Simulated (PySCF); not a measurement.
Members of one family of related compounds. Computed, not measured: TDDFT CAM-B3LYP/def2-SVPD, vertical, gas phase, core orbitals frozen in the response in PySCF 2.14.0, density-fitted response routines. Geometries: PBE0-D3(BJ)/def2-SVP; one conformer of each isolated species. Triplets are in the Tamm–Dancoff approximation. 'Strongest' means the level of largest summed f among the lowest 10 singlets; it needn't be the same kind of state in each.

Problem. Rank by computed LUMO energy, lowest first.
A. `OB(O)C1=C[O][AlH2-][O+]=C1`
B. `O=S(=O)(C1=C[O][AlH2-][O+]=C1)C(F)(F)F`
C. `[O]1[AlH2-][O+]=CC(C(=C(F)F)F)=C1`
D. `CC(C)OC1=C[O][AlH2-][O+]=C1`
E. `O=C(C1=C[O][AlH2-][O+]=C1)C(F)(F)F`
F. `C1(O[SiH3])=C[O][AlH2-][O+]=C1`

Solution. B (-2.28 eV), E (-2.02 eV), C (-1.79 eV), F (-1.58 eV), D (-1.44 eV), A (-1.17 eV).

| SMILES | LUMO (eV) | T1 (eV) | α (au) | f (strongest) | strongest (eV) | HOMO (eV) | S1 mainly |
| --- | --- | --- | --- | --- | --- | --- | --- |
| O=S(=O)(C1=C[O][AlH2-][O+]=C1)C(F)(F)F | -2.28 | 3.39 | 107.6 | 0.25 | 6.99 | -9.61 | H→L (96%) |
| O=C(C1=C[O][AlH2-][O+]=C1)C(F)(F)F | -2.02 | 3.26 | 97.4 | 0.28 | 5.63 | -9.34 | H-1→L+1 (78%) |
| FC(F)=C(F)C1=C[O][AlH2-][O+]=C1 | -1.79 | 2.61 | 95.6 | 0.26 | 6.34 | -8.40 | H→L (98%) |
| [SiH3]OC1=C[O][AlH2-][O+]=C1 | -1.58 | 2.07 | 99.6 | 0.08 | 3.74 | -8.10 | H→L (99%) |
| CC(C)OC1=C[O][AlH2-][O+]=C1 | -1.44 | 2.42 | 109.8 | 0.08 | 4.02 | -8.31 | H→L (97%) |
| OB(O)C1=C[O][AlH2-][O+]=C1 | -1.17 | 3.07 | 89.7 | 0.45 | 6.87 | -8.53 | H→L (98%) |

H and L stand for HOMO and LUMO.

- `O=S(=O)(C1=C[O][AlH2-][O+]=C1)C(F)(F)F`: Löwdin shares by element: HOMO hydrogen 43% or more, aluminium 27%, carbon 9% or more (atoms not listed hold the other 21%); LUMO carbon 50% or more, oxygen 31% or more (atoms not listed hold the other 19%).
- `O=C(C1=C[O][AlH2-][O+]=C1)C(F)(F)F`: Löwdin shares by element: HOMO hydrogen 34% or more, aluminium 21%, carbon 13% or more (atoms not listed hold the other 31%); LUMO carbon 50% or more, oxygen 31% or more (atoms not listed hold the other 20%).
- `FC(F)=C(F)C1=C[O][AlH2-][O+]=C1`: Löwdin shares by element: HOMO carbon 46% or more, oxygen 8% or more (atoms not listed hold the other 46%); LUMO carbon 50% or more, oxygen 31% (atoms not listed hold the other 19%).
- `[SiH3]OC1=C[O][AlH2-][O+]=C1`: Löwdin shares by element: HOMO oxygen 43%, carbon 20% or more (atoms not listed hold the other 37%); LUMO carbon 50% or more, oxygen 30% or more (atoms not listed hold the other 19%).
- `CC(C)OC1=C[O][AlH2-][O+]=C1`: Löwdin shares by element: HOMO oxygen 36%, carbon 21% or more (atoms not listed hold the other 44%); LUMO carbon 50% or more, oxygen 30% or more (atoms not listed hold the other 20%).
- `OB(O)C1=C[O][AlH2-][O+]=C1`: Löwdin shares by element: HOMO hydrogen 28% or more, carbon 18% or more, aluminium 17% (atoms not listed hold the other 37%); LUMO carbon 50% or more, oxygen 30% or more (atoms not listed hold the other 19%).

Timing: 6 timed runs behind this (TDDFT CAM-B3LYP/def2-SVPD; inputs of 15 to 21 atoms) needed 97 s to 7.5 min of wall time each (median 3.2 min), on one thread of Arm Neoverse V1 or Arm Neoverse V2. The hosts were shared, so the times are rough.
